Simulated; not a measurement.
Problem. All-electron atom: Og in [Rn] 5f14 6d10 7s2 7p6 (a chosen configuration; the ground configuration is not known). Method: Dirac Kohn-Sham, PBE, spin-unpolarised, spherical densities, point nucleus; computed with a radial shooting solver on a logarithmic mesh with Libxc functionals. Some entries of the table are withheld. Estimate them.

orbital  occ.  eigenvalue (hartree)  <r^2> (bohr^2)  r(max) (bohr)
1s1/2       2             -8263.611       0.0001120       0.004349
2s1/2       2             -1728.955        0.001580        0.03057
2p1/2       2             -1674.087       0.0009979        0.01908
2p3/2       4             -1124.282        0.002156        0.03247
3s1/2       2             -468.8067         0.01069        0.08947
3p1/2       2             -445.3429        0.009312        0.08116
3p3/2       4             -310.8743         0.01537         0.1069
3d3/2       4             -280.2917         0.01117        0.08038
3d5/2       6             -259.3851         0.01266        0.08637
4s1/2       2             -137.9749         0.04823            (1)
4p1/2       2             -126.9985         0.04677         0.1940
4p3/2       4             -87.98225         0.07071         0.2406
4d3/2       4                   (2)         0.06645            (3)
4d5/2       6                   (4)         0.07294            (5)
4f5/2       6                   (6)         0.06129         0.1929
4f7/2       8                   (7)         0.06409         0.1976
5s1/2       2             -38.16814          0.1833         0.3948
5p1/2       2             -33.27158          0.1896         0.3981
5p3/2       4             -21.66096          0.2807         0.4834
5d3/2       4             -15.13321          0.3090         0.4952
5d5/2       6             -13.58856          0.3386         0.5175
6s1/2       2              -8.18281          0.7105         0.7641
6p1/2       2              -6.31368             (8)         0.7966
5f5/2       6              -5.75337          0.4242         0.5420
5f7/2       8              -5.39442          0.4441         0.5534
6p3/2       4              -3.53783             (9)         0.9838
6d3/2       4              -1.43156           1.807          1.119
6d5/2       6              -1.17722           2.052          1.181
7s1/2       2              -1.02112           3.574          1.611
7p1/2       2                  (10)           4.912          1.806
7p3/2       4                  (11)           10.21          2.462

Solution. 
(1) 4s1/2 r(max) (bohr): 0.1992
(2) 4d3/2 eigenvalue (hartree): -72.91478
(3) 4d3/2 r(max) (bohr): 0.2266
(4) 4d5/2 eigenvalue (hartree): -67.12366
(5) 4d5/2 r(max) (bohr): 0.2378
(6) 4f5/2 eigenvalue (hartree): -47.44203
(7) 4f7/2 eigenvalue (hartree): -45.70918
(8) 6p1/2 <r^2> (bohr^2): 0.7937
(9) 6p3/2 <r^2> (bohr^2): 1.246
(10) 7p1/2 eigenvalue (hartree): -0.54145
(11) 7p3/2 eigenvalue (hartree): -0.20079

The run behind this needed 0.22 s (wall time) on one thread (processor not recorded).
